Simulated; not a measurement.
Computed order of ionisation of oganesson. At each step one electron was removed from each of the four highest sub-shells of the ion before, moves of one valence electron (up to charge 6) and the configuration listed by NIST were tried, and the lowest configuration was kept. All-electron calculation, Dirac Kohn-Sham, PBE, spin-unpolarised, spherical densities, finite nucleus; Fermi nuclear charge, rms radius of each element as measured or else 0.836 A^(1/3) + 0.57 fm. Program: a radial shooting solver on a logarithmic mesh with Libxc functionals. Sub-shells are occupied by j as written (lower j first in brackets).

species	lowest configuration found	margin to the next tried (eV)	IE (eV)
Og	[Rn] 5f14 6d10 7s2 7p6	-	8.924
Og+	[Rn] 5f14 6d10 7s2 7p(1/2: 2, 3/2: 3)	10.075	16.325
Og2+	[Rn] 5f14 6d10 7s2 7p(1/2: 2, 3/2: 2)	10.891	24.378
Og3+	[Rn] 5f14 6d10 7s2 7p(1/2: 2, 3/2: 1)	11.775	32.948
Og4+	[Rn] 5f14 6d10 7s2 7p(1/2: 2, 3/2: 0)	12.704	55.623
Og5+	[Rn] 5f14 6d10 7s2 7p(1/2: 1, 3/2: 0)	13.958	67.260
Og6+	[Rn] 5f14 6d10 7s2	14.439	94.172
Og7+	[Rn] 5f14 6d10 7s1	9.931	107.49
Og8+	[Rn] 5f14 6d10	11.268	133.76
Og9+	[Rn] 5f14 6d(3/2: 4, 5/2: 5)	8.046	151.16
Og10+	[Rn] 5f14 6d(3/2: 4, 5/2: 4)	8.370	168.99
Og11+	[Rn] 5f14 6d(3/2: 4, 5/2: 3)	8.700	187.21
Og12+	[Rn] 5f14 6d(3/2: 4, 5/2: 2)	9.035	205.81
Og13+	[Rn] 5f14 6d(3/2: 4, 5/2: 1)	9.375	224.77

Spin polarisation and multiplet splitting are left out, so open shells lie too high by an amount that depends on their filling.

Cost: 15 timed runs behind this took 0.24 to 4 s of wall time each (median 0.25 s), on one thread (processor not recorded).
